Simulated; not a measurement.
H5Al2Si, SMILES `[AlH2][Al-][SiH3]` (charge -1, multiplicity 3).

Cartesian coordinates (Å):
```xyz
8

Al     2.4799     0.0985     0.0884
Al     0.4246    -1.0133    -0.7870
Si    -1.8894    -0.1637    -0.3819
H      3.9678    -0.4686    -0.1866
H      2.5248     1.4459     0.9837
H     -2.0489     1.0777     0.4529
H     -2.6568     0.1703    -1.6321
H     -2.8022    -1.1469     0.2992
```
Charge -1, spin multiplicity 3.

### Question
Give the CASSCF energy and the corrected energy for frozen-core SC-NEVPT2@CASSCF(2e,2o)/aug-cc-pVTZ // B3LYP-D3(BJ)/def2-TZVPD.

### Answer

```json
{
  "CASSCF energy": "-775.6923 Ha",
  "corrected_energy": "-775.9815 Ha"
}
```
